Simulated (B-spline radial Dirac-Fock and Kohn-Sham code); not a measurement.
**Dipole and non-dipole photoemission parameters of Sg⁶⁺ 5f7/2**

System: the Sg⁶⁺ ion in the configuration [Rn] 5f14 (predicted ground configuration); threshold 108.8 eV (orbital energy of the model). Model: Dirac-Hartree-Slater photoionisation with a Latter tail; cross sections with all multipoles, angular parameters from the dipole term and its interference with E2. Program: a B-spline atomic structure program.

For linearly polarised light dσ/dΩ = σ/(4π) [1 + β P₂(cos θ) + (δ + γ cos²θ) sin θ cos φ], with θ from the polarisation vector and φ the angle between the beam and the projection of the electron momentum on the plane normal to the polarisation.

```
hν (eV)  σ (kb)       β       γ       δ
    121   16600   0.371  -0.014  -0.001
    143   11700   0.366  -0.020  -0.003
    156    8320   0.445  -0.028  -0.005
    166    6200   0.526  -0.037  -0.007
    200    1960   0.907  -0.104  -0.013
    218     975   1.178  -0.187  -0.012
    287    71.2   0.505  -1.236   0.261
    400     235  -0.376   0.039   0.072
    426     268  -0.212   0.068   0.053
    490     315   0.073   0.084   0.026
    543     327   0.237   0.076   0.014
    656     311   0.477   0.043   0.002
    791       ?       ?       ?       ?
   1000     191   0.835  -0.034   0.004
 1253.6     128   0.960  -0.042   0.015
   1320     115   0.983  -0.039   0.018
   1950    47.8   1.102   0.054   0.046
   2000    44.9   1.107   0.064   0.048
   2580    23.0   1.133   0.199   0.070
 2984.4    15.3   1.133   0.299   0.085
   3210    12.4   1.130   0.354   0.093
   3510    9.52   1.124   0.427   0.103
 5414.7    2.42   1.056   0.841   0.168
   7750   0.702   0.968   1.238   0.245
 8047.8   0.613   0.957   1.281   0.255
 9251.7   0.369   0.917   1.438   0.293
  12500   0.118   0.824   1.775   0.395
```

**Question.** Give the values at 791 eV.

**Answer.** σ = 263 kb, β = 0.660, γ = 0.004, δ = -0.001.

Values without a named source are computed, but for edge energies of neutral atoms, which are taken from tables.
